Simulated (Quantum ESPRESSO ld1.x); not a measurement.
All-electron atom: the fermium ion Fm31+ in [Xe] 4f14 5d1 (the NIST ground configuration).

Calculated with ld1.x of Quantum ESPRESSO 7.5: Dirac Kohn-Sham, PBEsol, spin-unpolarised, spherical densities, point nucleus; open shells are shared between the two j in proportion to 2j + 1.

Energy parts (hartree):
part                     energy
total                 -34502.68
kinetic                44867.95
electron-nucleus      -89109.27
Hartree                10254.18
exchange-correlation    -515.54

Orbitals (lengths in bohr, moments of r in powers of bohr; r(max) is where P^2 peaks):
orbital  occ.  eigenvalue (hartree)      <r>  r(max)       <r^4>  small-component weight
1s1/2       2              -5271.62  0.01197  0.0069   1.231e-07                1.56e-01
2s1/2       2              -1044.50  0.04937   0.042  0.00001595                3.74e-02
2p1/2       2              -1010.37  0.03949   0.030   8.894e-06                3.75e-02
2p3/2       4              -795.231  0.05089   0.040  0.00001967                3.05e-02
3s1/2       2              -295.035   0.1291   0.120   0.0005653                1.30e-02
3p1/2       2              -279.682   0.1207   0.111   0.0004723                1.30e-02
3p3/2       4              -228.897   0.1410   0.130   0.0008384                1.09e-02
3d3/2       4              -205.708   0.1209   0.100   0.0005176                1.08e-02
3d5/2       6              -195.954   0.1267   0.105   0.0006058                1.03e-02
4s1/2       2              -102.136   0.2772   0.266     0.01078                4.93e-03
4p1/2       2              -95.0730   0.2741   0.262     0.01071                4.83e-03
4p3/2       4              -81.0611   0.3119   0.297     0.01759                4.04e-03
4d3/2       4              -70.1796   0.3044   0.286     0.01723                3.83e-03
4d5/2       6              -67.6682   0.3150   0.295     0.01957                3.65e-03
4f5/2       6              -53.3820   0.2951   0.245     0.01707                3.32e-03
4f7/2       8              -52.6691   0.3000   0.249     0.01808                3.25e-03
5s1/2       2              -46.1936   0.5367   0.529      0.1403                1.94e-03
5p1/2       2              -43.1307   0.5465   0.537      0.1532                1.86e-03
5p3/2       4              -38.7728   0.6047   0.596      0.2272                1.62e-03
5d3/2     0.4              -34.1190   0.6263   0.616      0.2699                1.48e-03
5d5/2     0.6              -33.3465   0.6416   0.630      0.2962                1.43e-03

The highest occupied level is 5d5/2 at -907.40 eV. The density falls to 0.001 e/bohr^3 at r = 1.40 bohr.

Time and hardware: the run behind this took 0.94 s (wall time) on one thread (processor not recorded).
